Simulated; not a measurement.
Se II, configuration [Ne] 3s2 3p5 3d10 4s2 4p4 (not the ground configuration).

All-electron calculation, scalar-relativistic Kohn-Sham, PBE, spin-polarised, spherical densities, finite nucleus; open shells are filled with parallel spins first; Fermi nuclear charge, rms radius 4.14 fm. Program: a radial shooting solver on a logarithmic mesh with Libxc functionals.

Energy parts (hartree):
| part | energy |
|---|---|
| total | -2423.95899 |
| kinetic | 2473.53436 |
| electron-nucleus | -5819.15662 |
| Hartree | 1008.41899 |
| exchange-correlation | -86.75572 |

Orbitals (lengths in bohr, moments of r in powers of bohr; r(90%) holds 90 % of the orbital's charge):
orbital  occ.  eigenvalue (hartree)       <r^4>  r(90%)
1s up       1             -460.6973  0.00001763  0.0788
1s down     1             -460.6638  0.00001762  0.0788
2s up       1             -60.06974    0.003542   0.303
2s down     1             -60.04826    0.003538   0.303
2p up       3             -52.97874    0.002574   0.279
2p down     3             -52.94402    0.002573   0.279
3s up       1              -8.74415      0.2198   0.846
3s down     1              -8.66933      0.2208   0.848
3p up       3              -6.51159      0.2656   0.888
3p down     2              -6.43740      0.2672   0.889
3d up       5              -2.81705      0.4517   0.999
3d down     5              -2.75135      0.4526    1.00
4s up       1              -1.11999       15.66    2.46
4s down     1              -1.04807       16.19    2.48
4p up       3              -0.66339       33.83    2.98
4p down     1              -0.59479       37.80    3.06

The highest occupied level is 4p down at -16.185 eV. The density falls to 0.001 e/bohr^3 at r = 3.85 bohr. Spin moment in Bohr magnetons: 3. Summed over all electrons, <r^2> = 32.21 bohr^2, which gives a Langevin (diamagnetic) susceptibility term of -25.5 x 10^-6 cm^3/mol. The electron density at the nucleus is 4.031e+04 e/bohr^3 (large components only). The spin density at the nucleus is -0.437 e/bohr^3 (1s -1.637, 2s 0.534, 3s 0.937, 4s -0.271).

Cost: the calculation behind this took 0.21 s on one thread (processor not recorded).
